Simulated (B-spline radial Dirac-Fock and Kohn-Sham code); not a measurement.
**How core holes in Hs⁷⁺ decay**

System: hassium as Hs⁷⁺ in the configuration [Rn] 5f14 6d1 (predicted ground configuration).

Input file task.json (cfg lists n, l and occupation; rrms is the nuclear radius in fm):

```json
{"items": [{
  "Z": 108,
  "q": 7,
  "cfg": [[1, 0, 2], [2, 0, 2], [2, 1, 6], [3, 0, 2], [3, 1, 6], [3, 2, 10], [4, 0, 2], [4, 1, 6], [4, 2, 10], [4, 3, 14], [5, 0, 2], [5, 1, 6], [5, 2, 10], [5, 3, 14], [6, 0, 2], [6, 1, 6], [6, 2, 1]],
  "A": 269,
  "rrms": 5.9666,
  "do": ["binding", "quiet", "decay"],
  "holes": ["K", "L1", "L2", "L3", "M1", "M2", "M3", "M4", "M5", "N1", "N2", "N3", "N4", "N5", "N6", "N7"]
}]}
```

Command: `python xray_run.py task.json out`

The computed values come from a B-spline atomic structure program: independent-particle rates on relativistic LDA orbitals of the hole state (multipoles up to L = 3, Coulomb Auger matrix elements, transition energies from Dirac-Fock).

Partial widths are in eV. Coster-Kronig decay leaves a hole in the same principal shell; its rates are the weakest part of the model, often 1.5 to 2.5 times too large and more for N holes. Holes without an open Auger channel, or with an unreliable SCF state, are not listed.

| hole | radiative | Auger | Coster-Kronig | total | fluorescence yield | lifetime (fs) |
| --- | --- | --- | --- | --- | --- | --- |
| K (1s) | 171 | 2.99 | 0 | 174 | 0.983 | 0.00379 |
| L1 (2s) | 5.84 | 2.50 | 12.4 | 20.7 | 0.282 | 0.0318 |
| L2 (2p1/2) | 9.42 | 3.19 | 2.44 | 15.1 | 0.626 | 0.0437 |
| L3 (2p3/2) | 7.53 | 5.58 | 0 | 13.1 | 0.574 | 0.0502 |
| M1 (3s) | 0.339 | 2.06 | 18.8 | 21.2 | 0.0160 | 0.0311 |
| M2 (3p1/2) | 0.326 | 2.13 | 15.0 | 17.5 | ? | ? |
| M3 (3p3/2) | 0.366 | 3.51 | 10.5 | 14.4 | 0.0255 | 0.0459 |
| M4 (3d3/2) | 0.526 | 4.85 | 0.411 | 5.79 | 0.0909 | 0.114 |
| M5 (3d5/2) | 0.474 | 5.28 | 0 | 5.75 | 0.0824 | 0.114 |
| N1 (4s) | 0.0281 | 0.804 | 13.9 | 14.7 | 0.00191 | 0.0447 |
| N2 (4p1/2) | 0.0313 | 0.857 | 10.4 | 11.3 | 0.00277 | 0.0582 |
| N3 (4p3/2) | 0.0191 | 1.05 | 8.43 | 9.49 | 0.00201 | 0.0693 |
| N4 (4d3/2) | 0.0146 | 1.21 | 4.89 | 6.12 | 0.00238 | 0.108 |
| N5 (4d5/2) | 0.0116 | 1.35 | 4.60 | 5.97 | 0.00195 | 0.110 |
| N6 (4f5/2) | 0.000511 | 1.25 | 0 | 1.26 | 0.000407 | 0.524 |
| N7 (4f7/2) | 0.000439 | 1.37 | 0 | 1.37 | 0.000320 | 0.479 |

Task: What are the fluorescence yield and the lifetime of the M2 (3p1/2) hole?

Result: The yield is the radiative width over the total, 0.0187, and the lifetime is ħ/Γ = 0.0377 fs.
